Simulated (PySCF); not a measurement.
## Substituent effects on heavy-element NMR

GIAO PBE0/pcSseg-1 with x2c-TZVPall-2c (s decontracted) on the heavy atoms, X2C, PBE0-D3(BJ)/def2-SVP geometries, gas phase, PySCF. M is the heaviest atom of each compound, L the lightest kind of atom bonded to it; the spin change is spin–orbit less spin-free X2C; one conformer each, equivalent atoms averaged; a dash stands where the basis or a missing run makes a value unusable.

Known, with spin–orbit coupling:
| compound | M | σ(M), ppm | δ(M), ppm (reference) | L | σ(L), ppm | spin change at L, ppm | size of Vzz(M), au | ρ(M) less the first compound's, bohr⁻³ |
| --- | --- | --- | --- | --- | --- | --- | --- | --- |
| Sn(vinyl)(NCO)3 | Sn | 3739 | -393 (SnMe4) | C | 50.4 | -3.3 | 2.61 | – |

Fill in the table for: Sn(vinyl)(SiH3)3.

Answers


| compound | M | σ(M), ppm | δ(M), ppm (reference) | L | σ(L), ppm | spin change at L, ppm | size of Vzz(M), au | ρ(M) less the first compound's, bohr⁻³ |
| --- | --- | --- | --- | --- | --- | --- | --- | --- |
| Sn(vinyl)(SiH3)3 | Sn | 3828 | -482 (SnMe4) | C | 46.3 | +5.7 | 0.07 | +7.8 |

Run times: 4 timed runs behind this (inputs of 15 to 18 atoms) needed 1.9 to 8.1 min of wall time each, on one thread of Arm Neoverse V2. The hosts were shared, so the times are rough.
